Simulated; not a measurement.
Stretching the O8–H9 bond in CH7BO (SMILES BC.O) (multiplicity 1 held, fragments rigid). Energies count from the point at 0.967 Å.
Geometry at that point (charge 0, multiplicity 1):
```xyz
10

B      0.672    -0.245    -0.232
H      1.318    -0.979     0.468
H      1.326     0.525    -0.895
C     -0.642    -0.831    -0.901
H     -1.271    -0.073    -1.384
H     -1.269    -1.396    -0.205
H     -0.349    -1.526    -1.695
O      0.048     0.854     1.027
H     -0.453     1.560     0.597
H      0.807     1.266     1.460
```

Restricted levels (R-, RO-) in cc, def2 and unpolarised 6-31G sets keep to the state of the molecule at rest. U- levels take the lowest unrestricted solution at each point, which mixes spins at long bonds. Active spaces are followed from a long bond inwards. Levels need not reach the same state.

Cores are frozen in the correlated methods.

The values were computed with Gaussian orbitals.

```csv
level,energy at R = 3.094 Å (kJ/mol)
U-HF/cc-pVDZ,362.7
U-SCS-MP2/cc-pVDZ,494.5
R-CCSD/cc-pVDZ,546.6
U-CCSD/cc-pVDZ,473.3
R-CCSD(T)/cc-pVDZ,403.1
U-CCSD(T)/cc-pVDZ,474.0
"CASSCF(4,3)/cc-pVDZ",___
"SC-NEVPT2 on CASSCF(4,3)/cc-pVDZ",497.6
"FIC-MRCISD+Q on CASSCF(4,3)/cc-pVDZ",478.6
```

At this long bond restricted coupled cluster breaks down: R-CCSD ends too high and R-CCSD(T) falls well below the SC-NEVPT2 and FIC-MRCISD+Q values, which is a failure of the method and not the bond's true energy.

Problem. Some entries are withheld; supply them.

Solution. 
- CASSCF(4,3)/cc-pVDZ, energy at R = 3.094 Å (kJ/mol): 429.1

Doubts at one or more of the structures used: a spin-contaminated determinant (U-HF/cc-pVDZ, U-SCS-MP2/cc-pVDZ, U-CCSD/cc-pVDZ, U-CCSD(T)/cc-pVDZ); other coupled-cluster roots lie near (R-CCSD/cc-pVDZ, R-CCSD(T)/cc-pVDZ); T1 above 0.05 (R-CCSD/cc-pVDZ, R-CCSD(T)/cc-pVDZ); a restricted determinant that unrestricted orbitals would lower (R-CCSD/cc-pVDZ, R-CCSD(T)/cc-pVDZ); active orbitals that take no part (CASSCF(4,3)/cc-pVDZ, SC-NEVPT2 on CASSCF(4,3)/cc-pVDZ, FIC-MRCISD+Q on CASSCF(4,3)/cc-pVDZ).
